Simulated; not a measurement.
Starting geometry of a relaxation: CH9NSi2 (intended: SMILES C[Si@H](N)[SiH3]), positions of C1 and Si2 exchanged.

```xyz
13

C     -0.0553     0.0726     0.5083
Si    -1.3087    -1.1916    -0.0522
N     -0.7771     1.7072     0.4261
Si     1.7321    -0.0187    -0.8264
H     -1.6136    -0.9721    -1.0960
H     -2.1977    -1.1489     0.6099
H     -0.8589    -2.2044    -0.0032
H      0.3498    -0.2179     1.8915
H     -0.0604     2.3714     0.7950
H     -1.5737     1.7187     1.1014
H      1.3210     0.2680    -2.2086
H      2.7194     0.9789    -0.3884
H      2.3230    -1.3632    -0.7576
```
Charge 0, spin multiplicity 1.

**Question.** Does this structure survive relaxation with PBE0/def2-TZVP, restricted, and what comes out?

**Answer.** After 11 energy evaluations the energy has fallen by 9.95 eV and it rearranges, SMILES NC([SiH3])[SiH3]. Against the start: Newly counted as bonds: C1–N3 (1.79 → 1.46 Å), C1–H8 (1.47 → 1.11 Å). The end point (Cs): minimum.

Final geometry:
```xyz
13

C      0.0498     0.1325     0.4820
Si    -1.2552    -1.1153    -0.0579
N     -0.5330     1.4749     0.4581
Si     1.5355     0.0856    -0.6763
H     -1.6284    -0.9220    -1.4825
H     -2.4743    -0.9336     0.7811
H     -0.7440    -2.4988     0.1378
H      0.4105    -0.1954     1.4737
H      0.1347     2.1800     0.7450
H     -1.3359     1.5474     1.0710
H      1.1206     0.2638    -2.0913
H      2.4675     1.1909    -0.3120
H      2.2519    -1.2100    -0.5287
```

Another start of this set ends 1.54 eV lower at this level (the intended structure, SMILES C[Si@H](N)[SiH3]; C1). Bonds are judged by distance (1.2 times the sum of covalent radii, 1.32 for bridging hydrogen, 1.5 where pieces are held stiffly; atoms across a flat four-ring of two O, N, S or halogen bridges, and doubly bridged s-block atoms, are not joined).
